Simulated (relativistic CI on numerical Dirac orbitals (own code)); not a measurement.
## Level scheme of No36+

Calculated at this level of theory: Dirac-Coulomb-Breit CI, orbitals from a KLI potential per configuration, model QED (radiative potential, 1s self-energy scaled to tabulated hydrogen-like ionisation energies), unscaled Slater integrals (own radial code, finite nucleus).

CI space (outside the closed core [Kr] 4d10): 4f14.5s2.5p4, 4f14.5s.5p5, 4f14.5s2.5p3.5d, 4f14.5p6, 4f14.5s2.5p3.5f, 4f14.5s.5p4.5d, 4f14.5s2.5p3.5g, 4f14.5s.5p4.5f, 4f13.5s2.5p5, 4f14.5p5.5d, 4f14.5s2.5p2.5d.5f, 4f14.5s.5p3.5d2, 4f14.5s.5p4.5g, 4f14.5s2.5p3.6s, 4f14.5s2.5p3.6p, 4f14.5p5.5f, 4f14.5p5.6s, 4f14.5s2.5p2.5f.6s, 4f14.5s.5p3.5d.6s, 4f13.5s2.5p4.5d, 4f14.5s.5p4.6s, 4f14.5s2.5p3.6d, 4f14.5s2.5p2.5d2, 4f14.5s2.5p.5d3, 4f14.5s2.5p.5d2.5f, 4f14.5s.5p2.5d3, 4f14.5s2.5p.5d2.5g, 4f14.5s.5p2.5d2.5f, 4f14.5p4.5d2, 4f14.5p3.5d3, 4f14.5p3.5d2.5f, 4f14.5p3.5d2.5g, 4f14.5s2.5p2.6s2, 4f14.5s2.5p.5d.6s2, 4f14.5s2.5p.5f.6s2, 4f14.5s.5p2.5d.6s2, 4f14.5s2.5p.5g.6s2, 4f14.5s.5p2.5f.6s2. Double excitations out of closed p, d and f shells are left out; levels of such configurations are missing from the list, as are those of other unlisted configurations, and high levels can miss mixing partners. These lack a partner that the ground configuration has and come out too high: 4f13.5s2.5p4.5d, 4f14.5s.5p4.5g, 4f14.5s2.5p3.6s, 4f14.5s2.5p3.6p, 4f14.5s.5p4.6s.

The lowest level is 4f14.5s2.5p4 3P_2, with 68 % of that term; Hund's rules for 4f14.5s2.5p4 give 3P with J = 2, in agreement.

```
No.    Configuration  Term  J  E (cm⁻¹)   %     Next component (%)      jj configuration (%)
  1     4f14.5s2.5p4    3P  2         0  68                  32 1D              5p3/2^2 (99)
  2     4f14.5s2.5p4    1S  0     56531  64                  35 3P              5p3/2^2 (99)
  3      5p3(2P°).5d   3D°  2   1080722  32                 30 3F°          5p3/2 5d3/2 (99)
  4      5p3(2P°).5d   3P°  0   1097352  62                 26 5D°          5p3/2 5d3/2 (99)
  5     4f14.5s2.5p4    3P  1   1102314  99                               5p1/2 5p3/2^3 (99)
  6      5p3(2P°).5d   3D°  1   1103177  32                 28 3P°          5p3/2 5d3/2 (98)
  7      5p3(2P°).5d   3F°  3   1104907  28                 21 3G°          5p3/2 5d3/2 (97)
  8     4f14.5s2.5p4    1D  2   1128754  68                  31 3P        5p1/2 5p3/2^3 (99)
  9      5p3(2P°).5d   3F°  4   1284199  50                 25 5D°          5p3/2 5d5/2 (99)
 10      5p3(2D°).5d   3D°  2   1309910  33                 29 3P°          5p3/2 5d5/2 (97)
 11      5p3(2P°).5d   3D°  3   1378423  42                 20 1F°          5p3/2 5d5/2 (96)
 12      5p3(4S°).5d   3D°  1   1399347  35                 29 3P°          5p3/2 5d5/2 (98)
 13      4f14.5s.5p5   3P°  2   1843093  92  3 4f14.5s2.5p3.5d 3P°           5s 5p3/2^3 (92)
 14      4f14.5s.5p5   1P°  1   1922456  53                 35 3P°           5s 5p3/2^3 (88)
 15      5p3(2D°).5d   3F°  2   2154995  44                 29 5D°  5p1/2 5p3/2^2 5d3/2 (98)
 16      5p3(2D°).5d   3D°  1   2155109  45                 42 5D°  5p1/2 5p3/2^2 5d3/2 (97)
 17      5p3(4S°).5d   5D°  0   2159631  53                 26 1S°  5p1/2 5p3/2^2 5d3/2 (97)
 18      5p3(2D°).5d   3G°  3   2178351  33                 30 3F°  5p1/2 5p3/2^2 5d3/2 (97)
 19  5p2(1S).5d2(3F)    3F  2   2191609  40                  23 5G      5p1/2^2 5d3/2^2 (98)
 20      5p3(2D°).5d   3G°  4   2202345  50                 36 1G°  5p1/2 5p3/2^2 5d3/2 (99)
 21      5p3(2P°).5d   3F°  2   2238052  65                 23 1D°  5p1/2 5p3/2^2 5d3/2 (97)
 22  5p2(1S).5d2(3P)    3P  0   2250089  56                  27 5D      5p1/2^2 5d3/2^2 (96)
 23     4f14.5s2.5p4    3P  0   2253430  62                  34 1S              5p3/2^4 (96)
 24      5p3(2D°).5d   3D°  3   2284388  42                 22 1F°  5p1/2 5p3/2^2 5d3/2 (95)
 25      5p3(2D°).5d   3P°  2   2290076  34                 29 3D°  5p1/2 5p3/2^2 5d3/2 (93)
 26      5p3(2D°).5d   3S°  1   2296639  36                 34 3P°  5p1/2 5p3/2^2 5d3/2 (91)
 27      5p3(2P°).5d   3D°  1   2344785  45                 34 1P°  5p1/2 5p3/2^2 5d3/2 (93)
 28      5p3(2D°).5d   3D°  3   2350865  53                 23 5D°  5p1/2 5p3/2^2 5d5/2 (98)
 29      5p3(4S°).5d   5D°  4   2351358  53                 21 3G°  5p1/2 5p3/2^2 5d5/2 (99)
 30      5p3(2D°).5d   3F°  4   2385740  70                 27 1G°  5p1/2 5p3/2^2 5d5/2 (99)
```

Energies count from the lowest computed level; ° marks odd parity. Percentages are summed over parent terms; the parents shown are those of the largest component, closed shells are left out there. Filled j subshells are mostly left out of the jj labels.

The mean weight of the leading LS term, summed over parents, in these 30 levels is 51 %, and that of the leading jj configuration (from the same eigenvectors) 97 %, so jj coupling describes them better and the LS labels are nominal.

At this charge energies of transitions that change n are usually good to better than 1 %, and those within a shell (Δn = 0) to a few per cent.

LS names give the leading component of a level, which can be under half, so a name can repeat, a term be missing and a line seem to break the LS rules.

The calculation behind this needed 11 s of wall time on one thread of Intel Xeon 6975P-C (Granite Rapids). The host was shared with other jobs.
